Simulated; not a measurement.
Polarisability of the radon ion Rn8+, [Xe] 4f14 5d10, at imaginary frequency. Calculated with a radial shooting solver on a logarithmic mesh with Libxc functionals: scalar-relativistic Kohn-Sham, LDA (Slater exchange, VWN5 correlation), spin-unpolarised, spherical densities, finite nucleus; Fermi nuclear charge, rms radius 5.6915 fm. Response by self-consistent Sternheimer equations with the Hartree and adiabatic LDA kernel, the relativistic mass of each level held fixed and spin-orbit coupling left out.

| w (hartree) | alpha1(iw) (bohr^3) | alpha2(iw) (bohr^5) |
|---|---|---|
| 0.00266 | 1.522 | 2.345 |
| 0.0143 | 1.522 | 2.344 |
| 0.0360 | 1.521 | 2.344 |
| 0.0697 | 1.521 | 2.342 |
| 0.118 | 1.519 | 2.336 |
| 0.186 | 1.516 | 2.324 |
| 0.280 | 1.508 | 2.298 |
| 0.413 | 1.493 | 2.247 |
| 0.605 | 1.462 | 2.154 |
| 0.892 | 1.399 | 1.994 |
| 1.35 | 1.274 | 1.749 |
| 2.12 | 1.042 | 1.417 |
| 3.59 | 0.6874 | 0.9913 |
| 6.94 | 0.3128 | 0.4920 |
| 17.5 | 0.08405 | 0.1173 |

Static values: alpha1 = 1.522 bohr^3 (0.2255 angstrom^3; uncoupled 2.337), alpha2 = 2.345 bohr^5, alpha3 = 4.723 bohr^7. C6 = 5.745, C8 = 41.41, triple-dipole C9 = 6.300 atomic units. One-pole (London) frequency 4 C6 / (3 alpha1^2) = 3.309 hartree, against 5.398 for minus the highest occupied eigenvalue.

Cost: the run behind this took 0.59 s of wall time on one thread (processor not recorded).
